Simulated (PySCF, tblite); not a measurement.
Isomers of C6H10ClF3, one GFN2-xTB conformer each. Single-point energies are computed at PBE0/pcSseg-1 (PySCF, gas phase, no added dispersion term), electronic only.

```csv
SMILES,GFN2-xTB relative energy (kJ/mol)
CC[C@](C)(CCl)C(F)(F)F,0.0
C[C@@H](Cl)C[C@H](CF)C(F)F,20.6
```

Conformers: `[CH3:1][CH2:2][C@:3]([CH3:4])([CH2:5][Cl:6])[C:7]([F:8])([F:9])[F:10]` with C1–C2–C3–C4 170°, C2–C3–C5–Cl6 57°; `[CH3:1][C@@H:2]([Cl:3])[CH2:4][C@H:5]([CH2:6][F:7])[CH:8]([F:9])[F:10]` with C1–C2–C4–C5 -175°, C2–C4–C5–C6 -57°, C4–C5–C6–F7 -50°, C4–C5–C8–F9 -57°.

Q: What does PBE0/pcSseg-1 give for the same structures?

A: 
| SMILES | PBE0/pcSseg-1 E (Eh) | PBE0/pcSseg-1 (kJ/mol) | GFN2-xTB (kJ/mol) | point group |
| --- | --- | --- | --- | --- |
| CC[C@](C)(CCl)C(F)(F)F | -993.62998 | 0.0 | 0.0 | C1 |
| C[C@@H](Cl)C[C@H](CF)C(F)F | -993.61248 | 45.9 | 20.6 | C1 |

Both levels put the same isomer lowest. As drawn, the lower has a quaternary carbon, which the higher lacks.

Q: Which frontier levels, dipoles and rotational constants go with these structures?

A: 
```tsv
SMILES	HOMO (eV, PBE0/pcSseg-1)	LUMO (eV)	dipole (D)	A, B, C (MHz)
CC[C@](C)(CCl)C(F)(F)F	-8.73	0.75	0.75	1616, 815.7, 722.5
C[C@@H](Cl)C[C@H](CF)C(F)F	-8.66	0.73	2.04	1481, 626.7, 568.9
```

Q: What happens when harmonic zero-point energies from GFN2-xTB frequencies are added?

A: 
```tsv
SMILES	ZPE (kJ/mol)	electronic (kJ/mol)	with ZPE (kJ/mol)
CC[C@](C)(CCl)C(F)(F)F	402.2	0.0	0.0
C[C@@H](Cl)C[C@H](CF)C(F)F	402.3	45.9	46.1
```

The zero-point energies span 0.1 kJ/mol. The order is unchanged.

Wall-clock times with 20 atoms in the input, where recorded: PBE0/pcSseg-1 NMR shielding in PySCF (2 runs), 47 to 79 s each. They ran on one thread of Arm Neoverse V1 (where recorded). Each time covers all that its run computed. Some hosts were shared with other jobs, which can slow a run.
